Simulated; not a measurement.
Neutral berkelium, configuration [Rn] 5f9 7s2 (the NIST ground configuration). Method: Dirac Kohn-Sham, PBE, spin-unpolarised, spherical densities, finite nucleus; open shells are shared between the two j in proportion to 2j + 1; Fermi nuclear charge, rms radius 5.82 fm (estimated from 0.836 A^(1/3) + 0.57 fm); computed with a radial shooting solver on a logarithmic mesh with Libxc functionals.

Spin-orbit splittings of the eigenvalues, e(l+1/2) - e(l-1/2), with zeta = 2 splitting/(2l+1) and mean radii in bohr:

\begin{tabular}{lrrrrr}
shell & occ. & splitting (eV) & zeta (eV) & <r> j=l-1/2 & <r> j=l+1/2 \\ \hline
2p & 6 & 4996 & 3331 & 0.04177 & 0.05270 \\
3p & 6 & 1167 & 778.1 & 0.1271 & 0.1467 \\
3d & 10 & 229.4 & 91.74 & 0.1260 & 0.1317 \\
4p & 6 & 312.3 & 208.2 & 0.2909 & 0.3287 \\
4d & 10 & 56.34 & 22.54 & 0.3234 & 0.3344 \\
4f & 14 & 15.33 & 4.380 & 0.3190 & 0.3243 \\
5p & 6 & 78.52 & 52.34 & 0.6220 & 0.7022 \\
5d & 10 & 11.69 & 4.676 & 0.7741 & 0.8020 \\
5f & 9 & 1.453 & 0.4152 & 1.226 & 1.284 \\
6p & 6 & 12.09 & 8.057 & 1.492 & 1.769 \\
\end{tabular}

The run behind this needed 0.22 s on one thread (processor not recorded).
